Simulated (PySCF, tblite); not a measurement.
Compound: C4H12NP3.
Z-matrix (Å and degrees, GFN2-xTB geometry), rows numbered from 1:
```
C 
N   1  1.4400
C   2  1.4439  1  116.05
P   2  1.6738  1  123.82  3   169.27
P   4  2.0416  2  102.69  1    -1.10
C   5  1.8719  4  100.29  2   176.35
C   6  1.5166  5  117.50  4    -5.28
P   7  1.8613  6  113.74  5  -177.85
H   1  1.0936  2  109.46  3   141.70
H   1  1.0892  2  109.68  3    21.80
H   1  1.0955  2  111.47  3   -99.35
H   3  1.0883  2  109.12  1   179.49
H   3  1.0932  2  110.29  1   -60.90
H   3  1.0941  2  111.12  1    59.57
H   6  1.0964  5  105.80  4  -128.64
H   6  1.0962  5  106.33  4   118.51
H   7  1.0950  6  110.74  5    61.45
H   7  1.0954  6  110.70  5   -57.09
H   8  1.3953  7   95.54  6   -46.47
H   8  1.3957  7   95.57  6    45.82
```

Computed with PBE0/pcSseg-1 in PySCF (dipole) on a GFN2-xTB geometry, gas phase.

Masses are those of the commonest isotopes; rigid-rotor values at the optimised geometry. The values belong to one conformer with, in the numbering `[CH3:1][N:2]([CH3:3])/[P:4]=[P:5]/[CH2:6][CH2:7][PH2:8]`, C1–N2–P4–P5 -1°, P4–P5–C6–C7 -5°, P5–C6–C7–P8 -178°, C6–C7–P8–H -46° and 46°.

Give the principal moments of inertia and the rotational constants in GHz.

Ia = 162.53, Ib = 1088.22, Ic = 1231.56 u·Å²; 505379 MHz·u·Å²/I gives 3109, 464.4 and 410.4 MHz, that is A = 3.1094, B = 0.4644, C = 0.4104 GHz.

What kind of rotor is it?

A near-prolate asymmetric top: κ = (2 × 464.4 − 3109 − 410.4)/(3109 − 410.4) = -0.96.

Is it planar, by Δ = Ic − Ia − Ib?

Not planar: Δ = Ic − Ia − Ib = -19.19 u·Å². For a rigid frame Δ = −2 Σ m c², so Σ m c² = 9.59 u·Å² lies off the ab plane: 8.50 from hydrogen and 1.10 from heavier atoms. The atom farthest from that plane is 1.04 Å away.

Give the other two planar moments, Paa and Pbb, and the rms extents of the mass along the axes.

Paa = Σ m a² = (Ib + Ic − Ia)/2 = 1078.62 and Pbb = Σ m b² = (Ia + Ic − Ib)/2 = 152.94 u·Å². With the mass M = 167.02 u, the rms extents √(P/M) along a, b and c are 2.54, 0.96, 0.24 Å.

Give the coordinates in the principal-axis frame, origin at the centre of mass.

The sense of each axis is arbitrary; atoms in the order of the calculation.
```
atom  mass (u)   a (Å)   b (Å)   c (Å)
  C1    12.000  -3.276   0.904   0.184
  N2    14.003  -2.632  -0.381   0.099
  C3    12.000  -3.503  -1.514  -0.110
  P4    30.974  -0.976  -0.587  -0.033
  P5    30.974  -0.287   1.335  -0.069
  C6    12.000   1.559   1.027  -0.099
  C7    12.000   2.032  -0.407   0.035
  P8    30.974   3.885  -0.587   0.056
  H9     1.008  -2.777   1.512   0.944
 H10     1.008  -4.322   0.773   0.457
 H11     1.008  -3.216   1.447  -0.766
 H12     1.008  -2.902  -2.420  -0.165
 H13     1.008  -4.209  -1.607   0.720
 H14     1.008  -4.069  -1.410  -1.040
 H15     1.008   1.977   1.638   0.710
 H16     1.008   1.929   1.461  -1.035
 H17     1.008   1.659  -1.018  -0.794
 H18     1.008   1.653  -0.856   0.959
 H19     1.008   4.114   0.256  -1.032
 H20     1.008   4.111   0.451   0.961
```

Which types of transition are allowed, and where do some lines up to J = 5 fall?

The dipole components are |μa| = 2.66 D, |μb| = 0.10 D, |μc| = 0.10 D. Intensities carry the squares of the components, which stand as 1.00 : 0.00 : 0.00 (a : b : c). Some lines, for components of 0.1 D or more:

```csv
type,branch,"J(Ka,Kc)",MHz,lower level (cm⁻¹)
a,R,"1(0,1) ← 0(0,0)",875,0.000
c,Q,"3(1,3) ← 3(0,3)",2513,0.175
c,Q,"2(1,2) ← 2(0,2)",2592,0.088
a,R,"4(1,4) ← 3(1,3)",3389,0.259
a,R,"4(2,2) ← 3(2,1)",3507,0.532
a,R,"4(1,3) ← 3(1,2)",3606,0.270
a,R,"5(0,5) ← 4(0,4)",4357,0.291
a,R,"5(4,1) ← 4(4,0)",4376,1.718
a,R,"5(3,2) ← 4(3,1)",4377,1.094
c,R,"2(1,1) ← 1(0,1)",4503,0.029
c,R,"3(1,2) ← 2(0,2)",5459,0.088
c,R,"4(1,3) ← 3(0,3)",6443,0.175
c,Q,"5(2,4) ← 5(1,4)",7614,0.540
c,Q,"2(2,1) ← 2(1,1)",7935,0.179
c,R,"2(2,0) ← 1(1,0)",9739,0.119
c,R,"3(2,1) ← 2(1,1)",10563,0.179
c,R,"5(2,4) ← 4(1,4)",12660,0.372
c,Q,"4(3,2) ← 4(2,2)",13351,0.649
c,R,"4(3,1) ← 3(2,1)",16857,0.532
c,R,"4(3,2) ← 3(2,2)",16861,0.532
c,R,"5(3,2) ← 4(2,2)",17727,0.649
c,R,"4(4,0) ← 3(3,0)",22203,0.977
c,R,"4(4,1) ← 3(3,1)",22203,0.977
c,Q,"5(5,1) ← 5(4,1)",24046,1.864
c,R,"5(5,0) ← 4(4,0)",28422,1.718
c,R,"5(5,1) ← 4(4,1)",28422,1.718
```

Its GFN2-xTB frequencies are all real (lowest 39 cm⁻¹). No vibrational averaging or centrifugal distortion is included, and the geometry carries the error of its method. A rigid rotor knows nothing of internal rotation, which can split or shift real lines. Quadrupole hyperfine structure (14N) is left out.

Cost: about 1.8 min of CPU time on one thread; the machine was shared, so the figure is rough. This is the PBE0/pcSseg-1 job that gave the dipole, with the shieldings it also computed.
